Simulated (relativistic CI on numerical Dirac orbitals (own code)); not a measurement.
Radial Dirac CI calculation of Lv.

Command:

```sh
python run_levels.py task.json out
```

Input:

```
atom Lv  Z=116  charge=0  electrons=116
nucleus A=293  rms_radius_fm=6122.5884
hamiltonian dirac-coulomb  breit=on  qed=on  c_scale=1
orbitals kli  potential=per-configuration
slater_scale 1
correlation none
mixing on
grid step=0.0125 r_max=393.8
scf mixing=0.4 start=green max_iterations=50 tolerance=2e-08 node_fill=0.05
configurations
  [Rn] 5f14 6d10 7s2 7p4
  [Rn] 5f14 6d10 7s2 7p3 7d
  [Rn] 5f14 6d10 7s2 7p3 8s
  [Rn] 5f14 6d10 7s2 7p3 8p
  [Rn] 5f14 6d10 7s2 7p3 8d
end
```

Output:

```
SCF 1: [Rn] 5f14 6d10 7s2 7p4
 iter      energy (Ha)   residual   last orbital (Ha)
    1    -20254.505498   8.90e+00     -0.06833
    2    -20714.271006   2.78e+00     -0.65770
    3    -20762.224799   1.12e+00     -0.43925
    4    -20771.843772   1.74e-01     -0.27615
    5    -20772.114460   3.66e-02     -0.28602
    6    -20772.127154   2.88e-02     -0.29306
    7    -20772.124470   4.68e-03     -0.28880
    8    -20772.123512   5.69e-04     -0.28739
    9    -20772.123495   8.02e-05     -0.28786
   10    -20772.123503   1.08e-05     -0.28779
   11    -20772.123502   2.41e-06     -0.28779
   12    -20772.123502   8.13e-08     -0.28779
   13    -20772.123502   1.41e-08     -0.28779
SCF 2: [Rn] 5f14 6d10 7s2 7p3 7d
 iter      energy (Ha)   residual   last orbital (Ha)
    1    -20254.367352   8.90e+00     -0.05010
    2    -20714.180011   2.78e+00     -0.73156
    3    -20762.029641   1.12e+00     -0.43808
    4    -20771.791910   1.74e-01     -0.22259
    5    -20772.066197   3.38e-02     -0.24060
    6    -20772.079929   2.87e-02     -0.24275
    7    -20772.076073   4.17e-03     -0.23992
    8    -20772.075048   6.46e-04     -0.23857
    9    -20772.075024   1.28e-04     -0.23919
   10    -20772.075031   6.48e-06     -0.23908
   11    -20772.075030   3.29e-06     -0.23908
   12    -20772.075030   2.92e-08     -0.23908
   13    -20772.075030   1.30e-08     -0.23908
SCF 3: [Rn] 5f14 6d10 7s2 7p3 8s
 iter      energy (Ha)   residual   last orbital (Ha)
    1    -20254.243067   8.90e+00     -0.03405
    2    -20714.114673   2.79e+00     -0.14498
    3    -20762.182877   1.11e+00     -0.09678
    4    -20771.620798   1.75e-01     -0.06837
    5    -20771.889191   3.88e-02     -0.06468
    6    -20771.901017   8.50e-03     -0.06465
    7    -20771.899065   3.13e-03     -0.06426
    8    -20771.898470   6.09e-04     -0.06410
    9    -20771.898527   6.80e-05     -0.06412
   10    -20771.898523   3.60e-06     -0.06412
   11    -20771.898522   7.84e-07     -0.06412
   12    -20771.898522   6.28e-08     -0.06412
   13    -20771.898522   2.72e-08     -0.06412
   14    -20771.898522   5.53e-09     -0.06412
SCF 4: [Rn] 5f14 6d10 7s2 7p3 8p
 iter      energy (Ha)   residual   last orbital (Ha)
    1    -20254.253119   8.90e+00     -0.03583
    2    -20714.089306   2.78e+00     -0.18334
    3    -20762.115221   1.11e+00     -0.11156
    4    -20771.612911   1.75e-01     -0.07220
    5    -20771.889907   3.75e-02     -0.06822
    6    -20771.902331   8.60e-03     -0.06771
    7    -20771.900572   3.55e-03     -0.06688
    8    -20771.899846   6.62e-04     -0.06659
    9    -20771.899933   2.68e-04     -0.06662
   10    -20771.899911   3.99e-05     -0.06659
   11    -20771.899908   2.09e-06     -0.06658
   12    -20771.899908   1.73e-07     -0.06658
   13    -20771.899908   1.00e-07     -0.06658
   14    -20771.899908   4.94e-09     -0.06658
SCF 5: [Rn] 5f14 6d10 7s2 7p3 8d
 iter      energy (Ha)   residual   last orbital (Ha)
    1    -20254.218294   8.90e+00     -0.02858
    2    -20714.035516   2.78e+00     -0.17343
    3    -20762.038036   1.12e+00     -0.08953
    4    -20771.584432   1.77e-01     -0.05330
    5    -20771.871084   3.68e-02     -0.04990
    6    -20771.882314   1.24e-02     -0.04945
    7    -20771.882624   3.29e-03     -0.04872
    8    -20771.881917   7.13e-04     -0.04856
    9    -20771.882006   3.53e-04     -0.04858
   10    -20771.881981   8.07e-05     -0.04856
   11    -20771.881980   3.31e-06     -0.04855
   12    -20771.881980   2.51e-07     -0.04855
   13    -20771.881980   1.48e-07     -0.04855
   14    -20771.881980   1.24e-08     -0.04855
orbital energies (Ha): 6s -1.0944  6p1/2 -1.8799  6p3/2 -1.8711  6d3/2 -2.4302  6d5/2 -2.4099  7s -0.2091  7p1/2 -0.2891  7p3/2 -0.2878
configuration averages (Ha): Dirac-Coulomb, Breit, QED
  7p4                         -20772.123502    6.602937    0.801728
  7p3 7d                      -20772.075030    6.602835    0.801661
  7p3 8s                      -20771.898522    6.602886    0.801831
  7p3 8p                      -20771.899908    6.602879    0.801797
  7p3 8d                      -20771.881980    6.602868    0.801799
levels: no., configuration, term, J, E (cm-1), weight
   1 7p3 7d                 5D*  0                0.0  1.00
   2 7p3 7d                 5D*  1               45.2  1.00
   3 7p3 7d                 5D*  2              136.9  1.00
   4 7p3 7d                 5D*  3              277.8  1.00
   5 7p3 7d                 5D*  4              472.6  1.00
   6 7p4                    3P   2             5514.8  1.00
   7 7p4                    3P   1             5689.2  1.00
   8 7p4                    3P   0             5771.3  1.00
   9 7p3 7d                 3D*  1             7146.4  1.00
  10 7p3 7d                 3D*  2             7152.2  1.00
  11 7p3 7d                 3D*  3             7169.6  1.00
  12 7p3 7d                 3F*  2             8902.0  1.00
  13 7p3 7d                 3F*  3             9103.7  1.00
  14 7p3 7d                 3F*  4             9376.3  1.00
lowest total energy -20764.760029 Ha
end: converged
```

Against the reference input this run has: nuclear radius 6122.5884 fm. The reference run ends at -52049.800599 Ha with Breit and QED terms. The iteration limit was 50 against 150. With a changed speed of light or nuclear radius the levels are not those of the real ion, and the QED model is not rescaled. This setting is bad on purpose; its numbers may not be properties of the ion.

With so few configurations and no correlation, terms lie too far apart (by 10 to 50 % or more near neutrality), their order can be wrong, and levels of other configurations are missing.
